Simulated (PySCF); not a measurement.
**Computed structure and properties of [Ce(Cp)2]2+**

System: [Ce(Cp)2]2+ (singlet; a saddle point, relaxed within its symmetry); start: template (D5d). Method: PySCF 2.14.0, RKS B3LYP, Ce lcecp-2-SVP with ECP46, C def2-SVP, H def2-SVP; non-relativistic Hamiltonian with scalar-relativistic core potentials where named; density fitting; no spin-orbit coupling.

Input of the relaxation:

```python
mol = gto.M(atom='''
Ce    -0.00000    -0.00000    -0.00000
C      0.00000     1.21000     2.21900
C     -1.15078     0.37391     2.21900
C     -0.71122    -0.97891     2.21900
C      0.71122    -0.97891     2.21900
C      1.15078     0.37391     2.21900
H      0.00000     2.29997     2.26900
H     -2.18740     0.71073     2.26900
H     -1.35189    -1.86071     2.26900
H      1.35189    -1.86072     2.26900
H      2.18740     0.71073     2.26900
C     -0.00000    -1.21000    -2.21900
C     -1.15078    -0.37391    -2.21900
C     -0.71122     0.97891    -2.21900
C      0.71122     0.97891    -2.21900
C      1.15078    -0.37391    -2.21900
H     -0.00000    -2.29997    -2.26900
H     -2.18740    -0.71073    -2.26900
H     -1.35189     1.86072    -2.26900
H      1.35189     1.86071    -2.26900
H      2.18740    -0.71073    -2.26900''',
    basis={'Ce': 'lcecp-2-SVP', 'C': 'def2-SVP', 'H': 'def2-SVP'},
    ecp={'Ce': 'lcecp-2-SVP'},
    charge=2, spin=0)
mf = dft.RKS(mol, xc='B3LYP')
mf.grids.atom_grid = (50, 194)  # f atoms: unpruned, at least (60, 302)
mf = mf.density_fit()  # fitting sets: Ce AutoAux, C def2-universal-JKFIT, H def2-universal-JKFIT
mf.conv_tol = 1e-08; mf.max_cycle = 55
mf.kernel(dm0)  # dm0: converged density of the start geometry
# quasi-Newton relaxation in Cartesian coordinates to a largest gradient under 0.00045 Eh/bohr, steps kept in the point group
```

Run from Python with OMP_NUM_THREADS=4; the lines above give its settings. Where DIIS fails, smearing, a level shift and second-order steps follow.
It took 2.6 min on 4 threads of Intel(R) Xeon(R) Platinum 8488C (Sapphire Rapids), on a shared host, from the converged density of the start.

Course of the relaxation:

```json
{"step": "0", "energy above end (eV)": "0.6305", "largest force component within the symmetry (eV/Å)": "0.809"}
{"step": "1", "energy above end (eV)": "0.3570", "largest force component within the symmetry (eV/Å)": "0.519"}
{"step": "2", "energy above end (eV)": "0.1111", "largest force component within the symmetry (eV/Å)": "0.121"}
{"step": "3", "energy above end (eV)": "0.0408", "largest force component within the symmetry (eV/Å)": "0.112"}
{"step": "4", "energy above end (eV)": "0.0102", "largest force component within the symmetry (eV/Å)": "0.068"}
{"step": "5", "energy above end (eV)": "0.0013", "largest force component within the symmetry (eV/Å)": "0.037"}
{"step": "6", "energy above end (eV)": "0.0001", "largest force component within the symmetry (eV/Å)": "0.012"}
{"step": "7", "energy above end (eV)": "0.0000", "largest force component within the symmetry (eV/Å)": "0.001"}
```

Relaxed geometry (D5d):

```xyz
21

Ce    0.0000    0.0000    0.0000
C     0.0000    1.2132    2.3936
C    -1.1538    0.3749    2.3936
C    -0.7131   -0.9815    2.3936
C     0.7131   -0.9815    2.3936
C     1.1538    0.3749    2.3936
H     0.0000    2.3057    2.4548
H    -2.1928    0.7125    2.4548
H    -1.3552   -1.8653    2.4548
H     1.3552   -1.8653    2.4548
H     2.1928    0.7125    2.4548
C     0.0000   -1.2132   -2.3936
C    -1.1538   -0.3749   -2.3936
C    -0.7131    0.9815   -2.3936
C     0.7131    0.9815   -2.3936
C     1.1538   -0.3749   -2.3936
H     0.0000   -2.3057   -2.4548
H    -2.1928   -0.7125   -2.4548
H    -1.3552    1.8653   -2.4548
H     1.3552    1.8653   -2.4548
H     2.1928   -0.7125   -2.4548
```

```json
{"contact": "Ce1–C5 (Cp)", "Å": "2.684"}
{"contact": "Ce1–C14 (Cp)", "Å": "2.684"}
```

On the finer grid (75, 302):

```yaml
HOMO: not given (4f levels lie in the core)
LUMO: not given (4f levels lie in the core)
Dipole_about_the_centre_of_mass: 0.00 D
Set_of_Mulliken_populations_of_Ce1_outside_the_core_potential: s 2.34, p 6.31, d 1.86, f 0.08
D3_BJ_dispersion_energy_not_in_the_energies: -1.162 eV
```

| atom | Mulliken (e) | Löwdin (e) | spin (e) |
| --- | --- | --- | --- |
| Ce1 | 1.40 | 1.42 | 0.00 |
| C2 | -0.06 | -0.03 | 0.00 |
| C3 | -0.06 | -0.03 | 0.00 |
| C4 | -0.06 | -0.03 | 0.00 |
| C5 | -0.06 | -0.03 | 0.00 |
| C6 | -0.06 | -0.03 | 0.00 |
| H7 | 0.12 | 0.09 | 0.00 |
| H8 | 0.12 | 0.09 | 0.00 |
| H9 | 0.12 | 0.09 | 0.00 |
| H10 | 0.12 | 0.09 | 0.00 |
| H11 | 0.12 | 0.09 | 0.00 |
| C12 | -0.06 | -0.03 | 0.00 |
| C13 | -0.06 | -0.03 | 0.00 |
| C14 | -0.06 | -0.03 | 0.00 |
| C15 | -0.06 | -0.03 | 0.00 |
| C16 | -0.06 | -0.03 | 0.00 |
| H17 | 0.12 | 0.09 | 0.00 |
| H18 | 0.12 | 0.09 | 0.00 |
| H19 | 0.12 | 0.09 | 0.00 |
| H20 | 0.12 | 0.09 | 0.00 |
| H21 | 0.12 | 0.09 | 0.00 |

The large-core potential holds the 4f shell empty. The gap is small, and the closed shell wasn't tested for a lower spin-broken solution.

On the grid (50, 194), as all that follows. Harmonic modes: 2 unstable, so a saddle point once the symmetry is let go (counted below −25 cm⁻¹); lowest -188 cm⁻¹ (negative: unstable), highest 3216 cm⁻¹, zero-point energy 4.487 eV.

Taking off one Cp (charge -1, singlet; the rest: singlet) in vacuum, both parts rigid, costs 19.79 eV; the small basis without counterpoise inflates it. Most of it is the attraction of opposite charges; other ways to part are cheaper, and one spin state was tried for the rest.

One start shape was tried, so this needn't be the lowest isomer.
